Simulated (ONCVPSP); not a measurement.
## LDA (Perdew-Zunger) ONCV dataset for Sm, fully relativistic all-electron reference.

Input for ONCVPSP 4.0.1:

```
# ATOM AND REFERENCE CONFIGURATION
# atsym  z   nc   nv     iexc    psfile
  Sm 62.00    9    4        3      upf
#
#   n    l    f
    1    0    2.00
    2    0    2.00
    2    1    6.00
    3    0    2.00
    3    1    6.00
    3    2   10.00
    4    0    2.00
    4    1    6.00
    4    2   10.00
    4    3    6.00
    5    0    2.00
    5    1    6.00
    6    0    2.00
#
# PSEUDOPOTENTIAL AND OPTIMIZATION
# lmax
    3
#
#   l,   rc,      ep,       ncon, nbas, qcut
    0    2.05    0.00    5    8    6.00
    1    2.55    0.00    4    8    4.50
    2    2.40    0.30    4    8    4.60
    3    1.40    0.00    4    9   12.70
#
# LOCAL POTENTIAL
# lloc, lpopt,  rc(5),   dvloc0
    3    5    1.40    0.00
#
# VANDERBILT-KLEINMAN-BYLANDER PROJECTORs
# l, nproj, debl
    0    3    0.80
    1    2    2.20
    2    2    0.90
    3    0    1.90
#
# MODEL CORE CHARGE
# icmod, fcfact, rcfact
    1    0.50    0.00
#
# LOG DERIVATIVE ANALYSIS
# epsh1, epsh2, depsh
   -3.00    5.00    0.02
#
# OUTPUT GRID
# rlmax, drl
    6.00    0.01
#
# TEST CONFIGURATIONS
# ncnf
    4
# nvcnf
#   n    l    f
    4
    4    3    6.00
    5    0    2.00
    5    1    6.00
    6    0    1.00
#
    4
    4    3    6.00
    5    0    2.00
    5    1    6.00
    6    0    0.00
#
    4
    4    3    5.00
    5    0    2.00
    5    1    6.00
    6    0    0.00
#
    5
    4    3    6.00
    5    0    2.00
    5    1    6.00
    6    0    1.00
    5    2    1.00
#
```

Command:

```bash
oncvpspr.x < Sm.dat > Sm.out
```

The program printed (shortened: citation, most of the input echo, consistency checks and plot data are left out):

```
[... start of the log left out ...]

    Energy error per electron        Cutoff
         Ha          eV             Ha
         0.01000     0.27211       58.15
         0.00100     0.02721       66.62
         0.00010     0.00272       73.87

Construct Vanderbilt / Kleinmman-Bylander projectors

B matrix Hermiticity error, ll=  0  kap= -1
   1   2    1.0874D-04
   1   3   -2.1615D-04
   2   3    2.4582D-05

  Orthonormal projector coefficients  4.3992E+01  1.6008E+01  1.2166E+00

B matrix Hermiticity error, ll=  1  kap= -2
   1   2   -2.0521D-04

  Orthonormal projector coefficients  1.5685E+01  9.5604E-01

B matrix Hermiticity error, ll=  1  kap=  1
   1   2   -2.2951D-04

  Orthonormal projector coefficients  1.6021E+01  1.2472E+00

B matrix Hermiticity error, ll=  2  kap= -3
   1   2    1.8235D-05

  Orthonormal projector coefficients  1.1477E+01  3.4010E-01

B matrix Hermiticity error, ll=  2  kap=  2
   1   2   -4.6947D-05

  Orthonormal projector coefficients  1.1735E+01  3.5434E-01
oncvpsp_r: lschvkbb convergence ERROR, n= 4  l= 3
```

The run stopped because the bound-state solver with the separable projectors failed.

The run took about 3 s on one core of a shared server CPU.
